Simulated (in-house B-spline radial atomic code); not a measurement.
## RPA and G0W0 on BLYP: the seaborgium ion Sg⁶⁺

Configuration [Rn] 5f14, mean-field start BLYP. Computed with a B-spline radial code for spherical atoms: all electrons, scalar-relativistic (spin-free one-electron X2C), finite nucleus, each spin shell either full or empty, empty states to l = 9 with an (l + 1/2)⁻⁴ tail; G0W0 by contour deformation at full frequency.

Without the two-electron picture change, the correlation of inner shells comes somewhat too large for so heavy an element.

Command:
```bash
python run_gw.py task.json out
```
Settings (radii: box in bohr, nucleus in fm):
```
Z                        106
electrons                100
configuration            [Rn] 5f14
hamiltonian              x2c
method                   b88,lyp
lmax                     9
rms_radius               5.96664
spin_polarised           False
box_radius               9.29
intervals                66
```

Run time, properties included: 9.3 s on 1 thread of Arm Neoverse N1, on a shared host.

Energies (hartree):

```
                                     term         value
                         mean-field total  -40528.15534
Hartree-Fock functional on these orbitals  -40512.96316
                      direct second order       -11.276
                    second-order exchange        2.7032
                         SOSEX correction        2.5502
```

Q: What is the RPA correlation energy, and what remains with SOSEX?

A: RPA gives -9.9025 hartree (-2.69 eV per electron); RPA + SOSEX gives -7.3523, and the second-order doubles -8.5728 hartree (no singles). RPA lacks exchange-type terms and so overcorrelates at short range.

Quasi-particle levels (eV):

```
level  occupied  mean field  Σx - vxc     Σc  QP weight     G0W0
   5f       yes      -98.23    -12.94      ?          ?        ?
   6p       yes     -108.02     -9.10  -0.85      0.963  -117.96
   6d        no      -64.37      7.34  -1.75      0.976   -58.77
```

G0W0 = mean field + (Σx - vxc) + Σc, with Σc (partial-wave tail included) taken at the quasi-particle energy. Only the outer levels were computed. Levels of low weight are left out.

Q: Where does G0W0 put 5f?

A: At -109.84 eV, with Σc = 1.33 eV and a quasi-particle weight of 0.946. The tabulated removal energy is 109 ± 2 eV (NIST, tabulated theory); the calculation leaves out spin-orbit coupling, Breit and QED terms, and what these don't explain is the method's own error.
